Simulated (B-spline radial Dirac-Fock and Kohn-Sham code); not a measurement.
## Radiative decay of the K hole in Pa³⁺

System: Pa³⁺, [Rn] 5f2, inside a Watson sphere of charge -3 and radius 2 Å (a model of the Madelung potential; inside it an electron's potential energy is raised by 21.6 eV).

The computed values come from a radial atomic solver: independent-particle radiative and Coulomb Auger rates from relativistic LDA hole-state orbitals, with Dirac-Fock energies.

```tsv
line	multipole	energy (eV)	rate (s⁻¹)	share (%)
K-L1	M1	91479.4	1.40e+14	0.106
K-L2	E1	92280.4	3.94e+16	29.8
K-L3	E1	95863.1	6.35e+16	48.1
K-M1	M1	107221.5	4.47e+13	0.0338
K-M2	E1	107582.6	7.19e+15	5.44
K-M3	E1	108413.0	1.42e+16	10.7
K-M4	E2	108983.3	2.49e+14	0.189
K-M5	E2	109150.4	2.87e+14	0.217
K-N2	E1	111364.5	1.79e+15	1.35
K-N3	E1	111581.6	3.64e+15	2.76
K-N4	E2	111842.0	7.26e+13	0.0550
K-N5	E2	111882.0	8.37e+13	0.0634
K-O2	E1	112345.7	4.25e+14	0.321
K-O3	E1	112395.6	8.61e+14	0.652
K-P2	E1	112567.2	7.86e+13	0.0595
K-P3	E1	112576.0	1.54e+14	0.117
```

The listed lines hold 100.0 % of the radiative rate. The radiative width is 86.9 eV in the length form and 89.0 eV in the velocity form; the two differ because the transition energies are not eigenvalue differences of the potential that gave the orbitals. Kα2/Kα1 is 0.620 and Kβ/Kα is 0.283.
